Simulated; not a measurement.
Consider the cleavage of the Ge–Ga bond: `C#[C][GeH2][GaH][NH2]` + NH₃ → `C#[C][GeH2][NH2]` + `[NH2][GaH2]`.

Computed with an electronic-structure code on PBE0-D4/def2-TZVP structures; ΔE is electronic, products minus reactants. CBS: MP2 limit from def2 TZ/QZ plus the TZ coupled-cluster correction, frozen cores. This one scheme is used for every species. DFT in def2-TZVPP. B3LYP here is the variant with VWN-RPA as its local correlation; programs differ in this. For Ga, Ge outer-core shells are correlated without core-valence functions, which leaves a few kJ/mol of doubt a bond. Scalar relativity is left out up to krypton. Each species was taken in one conformer, which may not be the lowest.

```tsv
level	ΔE (kJ/mol)	difference from CCSD(T)/CBS
PBE-D4	48.2	7.6
r2SCAN-D4	39.8	-0.8
PBE0-D4	45.2	4.6
B3LYP-D4	41.6	1.0
ωB97X-V	32.3	-8.3
ωB97M-V	35.2	-5.4
B2PLYP	35.1	-5.5
PBE	45.9	5.3
r2SCAN	39.0	-1.6
PBE0	42.9	2.3
B3LYP	37.9	-2.7
HF/def2-TZVPP	20.0	-20.6
MP2/def2-TZVPP	34.5	-6.1
SCS-MP2/def2-TZVPP	29.8	-10.8
CCSD/def2-TZVPP	34.4	-6.2
CCSD(T)/def2-TZVPP	35.6	-5.0
HF/def2-QZVPP	18.9	-21.7
MP2/def2-QZVPP	37.0	-3.6
SCS-MP2/def2-QZVPP	31.3	-9.3
HF/CBS(def2)	18.8	-21.8
MP2/CBS(def2)	39.4	-1.2
CCSD/CBS(def2)	39.3	-1.3
CCSD(T)/CBS	40.6	0
```

Largest T1 diagnostic among the species: 0.014.

In def2-TZVPP, CCSD(T) changes the Hartree–Fock value by +15.6 kJ/mol (the triples alone add +1.3 kJ/mol) and MP2 changes it by +14.4 kJ/mol. From PBE to PBE0 (25 % exact exchange), in def2-TZVPP and without D4, ΔE moves by −3.1 kJ/mol. The D4 term adds +3.7 kJ/mol with B3LYP and +2.4 kJ/mol with PBE0; it sums over pairs of atoms, weighted by their polarisabilities, and B3LYP, whose exchange is more repulsive, gets the larger term.

CCSD(T)/CBS has its own doubt, a few kJ/mol and more with outer-core shells, so smaller differences from it don't rank the levels.

Wall-clock times of runs on species here (4 to 9 atoms): B97M-V/def2-TZVPP single point (3 runs), 1 to 10 s each; CCSD(T)/def2-QZVPP single point (2 runs), 10 to 34 s each. They ran on 2 to 4 threads of various AMD EPYC and Arm Neoverse processors. The hosts were shared, so the times are rough. The program was a development build.
